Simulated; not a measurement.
Results of a calculation; reference values are marked as such.
Nd3+, 57 electrons, occupied as [Xe] 4f3.

Code: a radial shooting solver on a logarithmic mesh with Libxc functionals. Model: scalar-relativistic Kohn-Sham, MS2 meta-GGA, spin-polarised, spherical densities, finite nucleus; open shells are filled with parallel spins first (spin-orbit coupling, left out, can overturn this in heavy ions); meta-GGA in the generalised Kohn-Sham scheme; Fermi nuclear charge, rms radius 4.9123 fm.

Energy parts (eV):
total: -261823.84
kinetic: 278658.02
electron-nucleus: -634181.45
Hartree: 99706.38
exchange-correlation: -6006.78

Orbitals (lengths in bohr, moments of r in powers of bohr; r(90%) holds 90 % of the orbital's charge):
orbital,occ.,eigenvalue (eV),<1/r>,r(90%),<r^4>
1s up,1,-43467.49,66.06,0.0426,1.525e-06
1s down,1,-43467.48,66.06,0.0426,1.525e-06
2s up,1,-7063.810,15.27,0.156,0.0002483
2s down,1,-7063.787,15.27,0.156,0.0002483
2p up,3,-6312.243,14.38,0.145,0.0001834
2p down,3,-6312.225,14.38,0.145,0.0001834
3s up,1,-1562.921,5.572,0.390,0.009862
3s down,1,-1562.291,5.575,0.390,0.009842
3p up,3,-1324.677,5.257,0.396,0.01035
3p down,3,-1323.927,5.261,0.395,0.01033
3d up,5,-995.7334,4.983,0.378,0.008510
3d down,5,-994.9986,4.986,0.377,0.008483
4s up,1,-338.3768,2.326,0.869,0.2481
4s down,1,-336.4504,2.325,0.868,0.2477
4p up,3,-260.0588,2.146,0.931,0.3250
4p down,3,-257.8996,2.146,0.930,0.3245
4d up,5,-148.9079,1.881,1.05,0.5322
4d down,5,-146.2964,1.882,1.05,0.5359
5s up,1,-68.3556,0.9178,2.05,7.698
5s down,1,-67.3057,0.9001,2.08,8.136
5p up,3,-48.7469,0.7944,2.36,13.49
5p down,3,-47.9447,0.7828,2.39,14.00
4f up,3,-31.4341,1.343,1.64,3.509
4f down,0,-28.5483,1.329,1.69,4.085
5d up,0,-24.1836,0.5720,3.34,52.23
5d down,0,-23.2076,0.5652,3.41,56.65
6s up,0,-20.9624,0.3888,4.64,201.9
6s down,0,-20.0416,0.3727,4.79,231.1

The highest occupied level is 4f up at -31.434 eV. For comparison, the ionisation energy in NIST's Atomic Spectra Database is 40.60 eV (semi-empirical). In exact Kohn-Sham theory the highest level is minus the ionisation energy, but local and semilocal functionals leave it too shallow, through self-interaction and a potential that decays too fast; potentials with the right tail come closer. The spin density at the nucleus is 5.46 e/bohr^3 (1s 0.03, 2s -0.25, 3s -6.75, 4s 1.53, 5s 10.90). The density falls to 0.001 e/bohr^3 at r = 3.37 bohr.

Timing: the calculation behind this took 0.17 s of wall time on one thread (processor not recorded).
